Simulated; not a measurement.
Values are calculated unless marked as measured or tabulated.
Species: Fr85+. Configuration: [He]. Code: a radial shooting solver on a logarithmic mesh with Libxc functionals. Model: scalar-relativistic Kohn-Sham, exchange-only LDA, spin-polarised, spherical densities, point nucleus.

Normalised radial functions P(r) = r R(r), r in bohr:

```
   r/bohr * 1s (the largest magnitude, 7.25, reaches the edge; | marks zero)
0.0007777 |                *
0.0009653 |                   *
 0.001208 |                      *
 0.001511 |                          *
 0.001875 |                             *
 0.002346 |                                  *
 0.002935 |                                      *
 0.003642 |                                          *
 0.004557 |                                               *
 0.005656 |                                                  *
 0.007075 |                                                     *
 0.008852 |                                                      *
  0.01099 |                                                     *
  0.01374 |                                                  *
  0.01706 |                                            *
  0.02134 |                                    *
   0.0267 |                           *
  0.03314 |                  *
  0.04146 |          *
  0.05186 |    *
```

1s: eigenvalue -113673 eV, 0 radial nodes, <r> = 0.0147 bohr, 90 % of the charge inside 0.0271 bohr.

Cost: the run behind this took 0.04 s of wall time on one thread (processor not recorded).
